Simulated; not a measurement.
```xyz
11

C     0.9841    0.6194    1.3486
B     0.0410   -0.2263    0.4540
C    -1.3715   -0.2803    0.0772
Ge    0.2183   -0.8072   -1.4423
Cl    1.0125    0.6128   -2.8703
H     0.4248    1.2776    2.0190
H     1.6799    1.2228    0.7593
H     1.5979   -0.0410    1.9700
H    -2.0676    0.5115    0.3569
H    -1.8881   -1.1240   -0.3801
H    -0.6313   -1.7654   -2.2923
```

Charge 0, multiplicity 1.

**Question.** List the r2SCAN/def2-TZVPP orbital energies in eV. (Estimate.)

**Answer.** Computed: Occupied: -10835.02, -2753.13, -1350.09, -1200.17, -1200.15, -1200.09, -273.21, -272.71, -254.50, -193.05, -192.91, -192.89, -180.66, -168.25, -118.03, -117.96, -117.79, -31.29, -31.27, -31.17, -31.13, -31.07, -21.04, -18.88, -18.06, -13.92, -11.97, -11.11, -10.47, -10.31, -9.38, -9.21, -8.36, -8.19, -7.15, -6.09. Lowest empty: -2.05, -1.37, -0.45, 0.71, 1.02, 2.23, 2.58, 2.79.
